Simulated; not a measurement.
Program: an electronic-structure code. Geometries: PBE0-D4/def2-TZVP. ΔE: electronic, gas phase. CCSD(T)/CBS adds triple-zeta CCSD(T) − MP2 to the extrapolated MP2 energy (def2 sets, frozen cores). This one scheme is used for every species. Functionals use def2-TZVPP. B3LYP here is the variant with VWN-RPA as its local correlation; programs differ in this. One conformer a species, not always the lowest.

Reaction (hydrogenolysis of a C–N bond): `NC1(N)N[SiH2]1` + H₂ → `NC1N[SiH2]1` + NH₃

CCSD(T)/CBS gives -0.73 eV.

(1) Another level gave -0.69 eV. Which?
A. MP2/def2-TZVPP
B. PBE/def2-TZVPP
C. HF/def2-TZVPP
D. B3LYP/def2-TZVPP

(2) What do rigid-rotor, harmonic-oscillator terms from PBE0-D4/def2-TZVP frequencies (298.15 K, 1 bar) make of the CCSD(T)/CBS value? (Best estimate.)

Largest T1 diagnostic among the species: 0.012.

Results:

(1) A. MP2/def2-TZVPP -0.69, PBE -0.73, B3LYP -0.82, HF/def2-TZVPP -0.91 eV.

(2) The calculation gave: ΔZPE = +0.21 eV, ΔH = -0.54 eV, ΔS = 35 J/(mol·K), ΔG = -0.65 eV.

Leaving LDA and LC-ωPBE aside and taking each functional with its dispersion term where it has one, the values, not all of them listed here, spread over 0.18 eV, from B2PLYP to revPBE-D4. LDA lies +0.15 eV from PBE without D4. The D4 term adds +0.11 eV with B3LYP and +0.06 eV with PBE0; it sums over pairs of atoms, weighted by their polarisabilities, and B3LYP, whose exchange is more repulsive, gets the larger term.

CCSD(T)/CBS has its own doubt, a few kJ/mol and more with outer-core shells, so smaller differences from it don't rank the levels.

Wall times of runs on species here (2 to 12 atoms): revPBE-D4/def2-TZVPP single point (4 runs), 0.1 to 2.7 s each; PBE-D4/def2-TZVPP single point (4 runs), 0.1 to 3.2 s each; PBE0-D4/def2-TZVP relaxation (4 runs), 0.15 to 39 s each; PBE0-D4/def2-TZVP vibrational analysis (4 runs), 0.15 s to 3.1 min each. They ran on 2 to 4 threads of various AMD EPYC and Arm Neoverse processors (where recorded). Some hosts were shared, and the program was a development build.
